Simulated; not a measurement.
Pm LVIII, configuration [He] 2s2.

All-electron calculation, Dirac Kohn-Sham, PBEsol, spin-unpolarised, spherical densities, point nucleus. Program: a radial shooting solver on a logarithmic mesh with Libxc functionals.

Energy parts (eV):
| part | energy |
|---|---|
| total | -131024.48 |
| kinetic | 146907.32 |
| electron-nucleus | -280785.92 |
| Hartree | 4257.04 |
| exchange-correlation | -1402.93 |

Orbitals (lengths in bohr, moments of r in powers of bohr; <r^-3> diverges for s and p1/2; r(max) is where P^2 peaks):
orbital  occ.  eigenvalue (eV)   r(max)      <r^2>  <r^-3>      <r^4>
1s1/2       2        -51134.85  0.01476  0.0007247       -  1.384e-06
2s1/2       2        -12452.43  0.08128    0.01032       -  0.0001795

The highest occupied level is 2s1/2 at -12452.4 eV. For comparison, the ionisation energy in NIST's Atomic Spectra Database is 12532 eV (theoretical). In exact Kohn-Sham theory the highest level is minus the ionisation energy, but local and semilocal functionals leave it too shallow, through self-interaction and a potential that decays too fast; potentials with the right tail come closer.

Time and hardware: the calculation behind this took 0.03 s of wall time on one thread (processor not recorded).
